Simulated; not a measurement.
The numbers below are computed, except where a source is named.
Species: Cf II. Configuration: [Rn] 5f10.5 7s0.5 (fractional occupations, a model configuration).

Code: a radial shooting solver on a logarithmic mesh with Libxc functionals. Model: Dirac Kohn-Sham, PBEsol, spin-unpolarised, spherical densities, point nucleus; open shells are shared between the two j in proportion to 2j + 1.

Energy parts (eV):
total: -900726.54
kinetic: 1150480.59
electron-nucleus: -2369197.05
Hartree: 332464.86
exchange-correlation: -14474.93

Orbitals (lengths in bohr, moments of r in powers of bohr; r(max) is where P^2 peaks; r(90%) holds 90 % of the orbital's charge):
| orbital | occ. | eigenvalue (eV) | r(90%) | r(max) | <r> | <r^4> |
|---|---|---|---|---|---|---|
| 1s1/2 | 2 | -135415.2 | 0.0231 | 0.007184 | 0.01237 | 1.381e-07 |
| 2s1/2 | 2 | -25917.38 | 0.0813 | 0.04390 | 0.05107 | 0.00001813 |
| 2p1/2 | 2 | -25029.54 | 0.0700 | 0.03074 | 0.04099 | 0.00001018 |
| 2p3/2 | 4 | -19758.86 | 0.0848 | 0.04050 | 0.05209 | 0.00002158 |
| 3s1/2 | 2 | -6673.080 | 0.198 | 0.1244 | 0.1335 | 0.0006444 |
| 3p1/2 | 2 | -6271.750 | 0.190 | 0.1148 | 0.1249 | 0.0005408 |
| 3p3/2 | 4 | -5037.052 | 0.217 | 0.1340 | 0.1448 | 0.0009330 |
| 3d3/2 | 4 | -4422.237 | 0.193 | 0.1025 | 0.1244 | 0.0005804 |
| 3d5/2 | 6 | -4181.709 | 0.201 | 0.1075 | 0.1301 | 0.0006752 |
| 4s1/2 | 2 | -1762.723 | 0.413 | 0.2761 | 0.2884 | 0.01268 |
| 4p1/2 | 2 | -1579.087 | 0.415 | 0.2716 | 0.2858 | 0.01272 |
| 4p3/2 | 4 | -1246.929 | 0.468 | 0.3082 | 0.3241 | 0.02068 |
| 4d3/2 | 4 | -961.2105 | 0.471 | 0.2949 | 0.3183 | 0.02089 |
| 4d5/2 | 6 | -901.6977 | 0.486 | 0.3051 | 0.3294 | 0.02377 |
| 4f5/2 | 6 | -525.1312 | 0.482 | 0.2556 | 0.3132 | 0.02276 |
| 4f7/2 | 8 | -508.8204 | 0.489 | 0.2600 | 0.3185 | 0.02420 |
| 5s1/2 | 2 | -403.9657 | 0.831 | 0.5641 | 0.5894 | 0.2112 |
| 5p1/2 | 2 | -329.4309 | 0.865 | 0.5769 | 0.6088 | 0.2467 |
| 5p3/2 | 4 | -244.8714 | 0.981 | 0.6505 | 0.6899 | 0.4073 |
| 5d3/2 | 4 | -136.9867 | 1.10 | 0.6917 | 0.7587 | 0.6448 |
| 5d5/2 | 6 | -124.4637 | 1.14 | 0.7150 | 0.7868 | 0.7487 |
| 5f5/2 | 4.5 | -9.0193 | 1.97 | 0.8667 | 1.203 | 8.786 |
| 5f7/2 | 6 | -7.4516 | 2.10 | 0.8858 | 1.262 | 11.91 |
| 6s1/2 | 2 | -60.3815 | 1.87 | 1.191 | 1.310 | 5.368 |
| 6p1/2 | 2 | -38.7467 | 2.13 | 1.296 | 1.470 | 9.035 |
| 6p3/2 | 4 | -26.0917 | 2.57 | 1.518 | 1.757 | 18.96 |
| 7s1/2 | 0.5 | -8.6095 | 5.34 | 3.156 | 3.663 | 348.0 |

The highest occupied level is 5f7/2 at -7.452 eV. Summed over all electrons, <r^2> = 65.54 bohr^2, which gives a Langevin (diamagnetic) susceptibility term of -51.9 x 10^-6 cm^3/mol.

Cost: the run behind this needed 0.24 s of wall time on one thread (processor not recorded).
